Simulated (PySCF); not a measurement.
Species: C4H7NSi.
SMILES: `C=N[SiH2]C#CC`

Torsions of this conformer, `[CH2:1]=[N:2][SiH2:3][C:4]#[C:5][CH3:6]`: C1–N2–Si3–C4 0°.

The closed-shell ground state was solved at several levels (PySCF, density fitting, gas phase, non-relativistic). One conformer (not necessarily the lowest) at the PBE0-D3(BJ)/def2-SVP geometry, without solvent, vibrations or thermal averaging.

```tsv
level	basis functions	total energy (Eh)	HOMO (eV)	LUMO (eV)	gap (eV)	dipole (D)
B3LYP/cc-pVTZ	282	-500.9391	-6.84	-1.00	5.84	2.97
B3LYP/6-31G*	102	-500.8206	-6.63	-0.62	6.01	3.02
B3LYP/pcSseg-1	144	-500.8202	-6.84	-0.99	5.85	3.10
BP86/pcSseg-1	144	-500.8177	-5.79	-1.98	3.81	3.06
OPBE/pcSseg-1	144	-500.6430	-5.67	-1.81	3.86	3.02
BLYP/pcSseg-1	144	-500.7088	-5.55	-1.73	3.82	2.97
PBE/pcSseg-1	144	-500.3640	-5.67	-1.89	3.78	3.03
HF/pcSseg-1	144	-498.8285	-10.40	3.42	13.82	3.50
LDA/pcSseg-1	144	-497.7239	-5.76	-2.11	3.65	3.13
B3LYP/def2-TZVP	234	-500.9440	-6.88	-1.08	5.80	3.03
KT3/pcSseg-1	144	-506.4735	-5.84	-1.80	4.04	2.92
B97-D/pcSseg-1	144	-500.6250	-5.69	-1.78	3.91	3.02
```

(1) Estimate the row for KT2/pcSseg-1, a basis of 144 functions; the other rows only guide the guess.

(2) Over all these levels, which gives the widest orbital gap and which the narrowest?

(3) How much does the basis alone move the frontier levels among the 4 B3LYP rows?

(4) In the pcSseg-1 basis, how does the gap go with the fixed share of exact exchange?

(5) How far do the dipole and the HOMO energy spread over the levels?

## Answers

(1) Total energy -506.9890 Eh, HOMO -5.82 eV, LUMO -1.81 eV, gap 4.01 eV, dipole 3.00 D.

(2) HF/pcSseg-1 (Hartree–Fock, all exact exchange) has the widest, 13.82 eV, and LDA/pcSseg-1 (LDA) the narrowest, 3.65 eV. The two share the basis. From the narrowest to the widest the HOMO moves by -4.64 eV and the LUMO by +5.53 eV.

(3) The HOMO by 0.25 eV and the LUMO by 0.46 eV. By rising basis size (HOMO, LUMO in eV): 6-31G* -6.63, -0.62; pcSseg-1 -6.84, -0.99; def2-TZVP -6.88, -1.08; cc-pVTZ -6.84, -1.00.

(4) LDA (0 %) 3.65 eV; PBE (0 %) 3.78 eV; BP86 (0 %) 3.81 eV; BLYP (0 %) 3.82 eV; OPBE (0 %) 3.86 eV; B97-D (0 %) 3.91 eV; KT2 (0 %) 4.01 eV; KT3 (0 %) 4.04 eV; B3LYP (20 %) 5.85 eV; HF (100 %) 13.82 eV. Each rise in the share widens the gap here.

(5) The dipole runs from 2.92 to 3.50 D (mean 3.06 D) and the HOMO from -10.40 to -5.55 eV.

B97-D is run here without its empirical dispersion term; that term would change no orbital, density or response property at a fixed geometry.

Timing: 13 timed runs behind this (inputs of 13 atoms) needed 5.8 to 56 s of wall time each (median 16 s), on one thread of Arm Neoverse V2 or Intel Xeon Platinum 8259CL. Of these: HF/pcSseg-1 NMR shielding, 5.8 s; B3LYP/pcSseg-1 NMR shielding, 12 s; KT3/pcSseg-1 NMR shielding, 16 s; B97-D/pcSseg-1 NMR shielding, 16 s; KT2/pcSseg-1 NMR shielding, 16 s; B3LYP/cc-pVTZ indirect spin-spin coupling, 56 s. Each time covers all that its run computed. The hosts were shared with other jobs, which can slow a run.
